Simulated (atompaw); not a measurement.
# Pseudopotential generation for neptunium (Np): PAW (atompaw), PBE, scalar-relativistic.

```
Element                 : Np
Generator               : atompaw 4.2.0.5
Type                    : PAW
Functional              : PBE
Relativity              : scalar-relativistic
Frozen core             : [Xe] 4f14 5d10
Valence charge          : 15
Reference configuration : 5f4 6s2 6p6 6d1 7s1.5 7p0 (charge +0.5)
Partial waves           : 6s (bound): rc 1.65 bohr; 7s (bound): rc 1.85 bohr; 6p (bound): rc 2.50 bohr; 7p (bound, empty): rc 3.00 bohr; 6d (bound): rc 3.00 bohr; 6d channel at 1.15 Ry: rc 3.00 bohr; 5f (bound): rc 3.00 bohr; 5f channel at -0.2 Ry: rc 3.00 bohr
Local potential         : bessel scheme, radius 2.60 bohr
Core correction         : smooth core density matched at 1.55 bohr
Augmentation charge     : sinc compensation charge, radius 2.35 bohr; PAW radius 3.00 bohr; waves and projectors: custom polynom2 7 10 vanderbiltortho
```

Calculated quality:

| Property | Result |
| --- | --- |
| Cutoffs needed | 35 Ry and 70 Ry (the cutoffs (Ry, on a coarse ladder) from which the occupation-weighted sum of valence levels, in a spherical-Bessel basis at the reference potential, stays within 10 and 1 mRy of its value at 400 Ry) |
| Ghost test | no extra level below or beside the all-electron valence levels (s, p, d, f tested) (spherical-Bessel basis up to 400 Ry, 20 bohr box) |
| Lowest eigenvalue of the overlap operator | 0.38 (s channel) |
| Overlap eigenvalues printed by atompaw (projector basis) | 0.371, 1.32, 1.52, 7.73, 9.91, 106, 5.02e+03, 1.08e+04 |
| Share of each valence orbital outside the PAW sphere | 6s 0 %, 7s 74 %, 6p 4 %, 7p 93 %, 6d 44 %, 5f 3 % |

Generation and tests took about 13 s on one core of a shared server CPU.
